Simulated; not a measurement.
Reactions of `C[Si](C)(N)F`.

Calculated with an electronic-structure code (gas phase, PBE0-D4/def2-TZVP geometries, no zero-point term in ΔE). CBS: MP2 limit from def2 TZ/QZ plus the TZ coupled-cluster correction, frozen cores. This one scheme is used for every species, atoms too. DFT in def2-TZVPP. Open shells (•) are unrestricted, without spin–orbit coupling. Spin–orbit coupling would lower the free atoms: a little for C, F, Si. def2 core potentials past Kr. Bonds to In are less sure, by a few kJ/mol each and by 10 to 20 or more in all where they break to atoms, as the def2 sets lack core-valence functions. One conformer a species, not always the lowest.

```csv
reaction,PBE-D4 (kJ/mol),PBE0-D4 (kJ/mol),ωB97X-V (kJ/mol),CCSD(T)/CBS(def2) (kJ/mol)
`C[Si](C)(N)F` + `[CH3][In]([Cl])[C]#N` → `C[Si](C)(F)C#N` + `[CH3][In]([NH2])[Cl]`,39,46,48,44
`C[Si](C)(N)F` + CH₃OH → `CO[Si](C)(N)F` + CH₄,-107,-110,-116,-117
`C[Si](C)(N)F` → `CN[SiH](C)F`,89,90,88,91
`C[Si](C)(N)F` + `[OH][Al]([OH])[Cl]` → `C[Si](C)(N)O` + `[OH][Al]([F])[Cl]`,10,9,10,7
`C[Si](C)(N)F` → 2 C• + F• + 8 H• + N• + Si•,5055,4990,5015,5009
`C[Si](C)(N)F` → `N[SiH2]CCF`,287,293,292,303
`C[Si](C)(N)F` + NH₃ → `C[Si](C)(N)N` + H–F,101,100,107,101
```

Largest T1 diagnostic: 0.013, for `[CH3][In]([Cl])[C]#N`.

Wall times of runs on species here: PBE0-D4/def2-TZVP vibrational analysis (12 runs), 1.2 s to 3.7 min each. They ran on 2 to 4 threads of various AMD EPYC, Arm Neoverse and Intel Xeon processors (where recorded), plus one NVIDIA H100 GPU for one of the runs. Some shared hosts and GPUs; development build.
